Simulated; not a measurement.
Species: Fr+. Configuration: [Rn].

All-electron calculation, scalar-relativistic Kohn-Sham, BLYP, spin-polarised, spherical densities, finite nucleus; Fermi nuclear charge, rms radius 5.6951 fm. Program: a radial shooting solver on a logarithmic mesh with Libxc functionals.

Energy parts (eV):
total: -659860.00
kinetic: 759045.88
electron-nucleus: -1656424.02
Hartree: 249185.16
exchange-correlation: -11667.02

Orbitals (lengths in bohr, moments of r in powers of bohr; <r^-3> diverges for s and p1/2):
orbital  occ.  eigenvalue (eV)  <r^-3>   <1/r>
1s          2        -101322.8       -   111.3
2s          2        -18542.38       -   26.21
2p          6        -15683.29   37600   22.50
3s          2        -4577.722       -   9.697
3p          6        -3771.520    8922   8.639
3d         10        -3009.357    1039   8.065
4s          2        -1111.040       -   4.207
4p          6        -847.0385    2271   3.747
4d         10        -560.4138   237.8   3.380
4f         14        -249.2534   51.10   3.019
5s          2        -226.6524       -   1.842
5p          6        -148.6124   485.8   1.589
5d         10         -62.6901   38.31   1.272
6s          2         -33.5443       -  0.7390
6p          6         -17.2240   61.41  0.5697

The highest occupied level is 6p at -17.224 eV. The density falls to 0.001 e/bohr^3 at r = 4.22 bohr. The electron density at the nucleus is 4.461e+06 e/bohr^3 (large components only).

Timing: the calculation behind this needed 0.26 s (wall time) on one thread (processor not recorded).
